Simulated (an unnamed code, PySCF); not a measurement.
C₂H₄FNOSi, SMILES O=C=N[SiH2]CF. Atoms are numbered in the order given.

```xyz
10

O      2.8915    -1.2154    -0.4561
C      1.9576    -0.5732    -0.1609
N      1.0060     0.0846     0.1547
Si    -0.4090     1.0154     0.4638
C     -1.9368    -0.0998     0.3275
F     -2.0632    -0.5639    -0.9760
H     -0.3365     1.5685     1.8443
H     -0.4952     2.1110    -0.5357
H     -1.8591    -0.9632     1.0136
H     -2.8501     0.4601     0.6047
```
Charge 0, spin multiplicity 1.

Geometry optimised at B3LYP-D3(BJ)/def2-SVP. The structure was generated by enumeration, and PubChem lists no compound with its InChIKey, so it may never have been made. The values are those of a single conformer.

Two levels are set side by side: PBE-D3(BJ)/def2-SVP (unnamed code) and B3LYP-D3(BJ)/def2-SVP (unnamed code). Each level has its own optimised geometry; the coordinates shown are those of the second. Frequencies come from the Hessian of PySCF at each geometry. Differences are taken from unrounded values.

```json
[
 {"quantity": "mean bond length (Å)", "B3LYP-D3(BJ)": "1.396"},
 {"quantity": "bond O1–C2 (Å)", "B3LYP-D3(BJ)": "1.171"},
 {"quantity": "bond C2–N3 (Å)", "B3LYP-D3(BJ)": "1.199"},
 {"quantity": "bond N3–Si4 (Å)", "B3LYP-D3(BJ)": "1.722"},
 {"quantity": "bond Si4–C5 (Å)", "B3LYP-D3(BJ)": "1.897"},
 {"quantity": "bond C5–F6 (Å)", "B3LYP-D3(BJ)": "1.389"},
 {"quantity": "bond Si4–H7 (Å)", "B3LYP-D3(BJ)": "1.489"},
 {"quantity": "bond Si4–H8 (Å)", "B3LYP-D3(BJ)": "1.486"},
 {"quantity": "bond C5–H9 (Å)", "B3LYP-D3(BJ)": "1.105"},
 {"quantity": "bond C5–H10 (Å)", "B3LYP-D3(BJ)": "1.107"},
 {"quantity": "highest harmonic wavenumber (cm⁻¹)", "B3LYP-D3(BJ)": "3069"},
 {"quantity": "mean harmonic wavenumber (cm⁻¹)", "B3LYP-D3(BJ)": "1116"},
 {"quantity": "zero-point energy (kcal/mol)", "B3LYP-D3(BJ)": "38.30"}
]
```

**Question.** What does PBE-D3(BJ) give, and how far is it from B3LYP-D3(BJ)? (The exact figures need the calculation; the answer reports its results.)

**Answer.** 
```csv
quantity,PBE-D3(BJ),PBE-D3(BJ) minus B3LYP-D3(BJ)
mean bond length (Å),1.405,0.009
bond O1–C2 (Å),1.182,0.011
bond C2–N3 (Å),1.209,0.010
bond N3–Si4 (Å),1.728,0.006
bond Si4–C5 (Å),1.904,0.008
bond C5–F6 (Å),1.392,0.003
bond Si4–H7 (Å),1.503,0.014
bond Si4–H8 (Å),1.500,0.014
bond C5–H9 (Å),1.115,0.009
bond C5–H10 (Å),1.116,0.009
highest harmonic wavenumber (cm⁻¹),2997,-72
mean harmonic wavenumber (cm⁻¹),1081,-36
zero-point energy (kcal/mol),37.08,-1.22
```

GGA bonds tend to be longer and softer than those of functionals with exact exchange. Differences between two approximate levels are no errors against the true value.
